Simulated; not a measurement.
Results of a calculation; reference values are marked as such.
Correlation energies from several functionals, in hartree. Species: Ru3+ [Kr] 4d5; Be3+ 1s1; Au [Xe] 4f14 5d10 6s1; Bi3+ [Hg]. Code: a radial shooting solver on a logarithmic mesh with Libxc functionals. Model: non-relativistic Kohn-Sham, PBE, spin-polarised, spherical densities, point nucleus. Every spin shell is full or empty, so the densities are truly spherical. Functionals are evaluated on that one density, not self-consistently.

functional     Ru3+        Be3+       Au     Bi3+
PW92        -3.9149   -0.037695  -8.2048  -8.5235
Wigner      -2.1029           0  -4.2593  -4.3536
Chachiyo    -3.8576   -0.037297  -8.1138  -8.4332
PBE         -2.1351  -0.0061850  -4.8333  -5.0126
PW91        -2.3158  -0.0080322  -5.1831  -5.3799
AM05        -3.6403   -0.032907  -7.7298  -8.0394
revTPSS     -2.1615           0  -4.8715  -5.0505
SCAN        -2.1212           0  -4.8744  -5.0389
B95         -2.5956           0  -5.9813  -6.2499
Tao-Mo      -2.0545           0  -4.7245  -4.9044

Timing: 4 timed runs behind this took 0.05 to 0.29 s of wall time each, on one thread (processor not recorded).
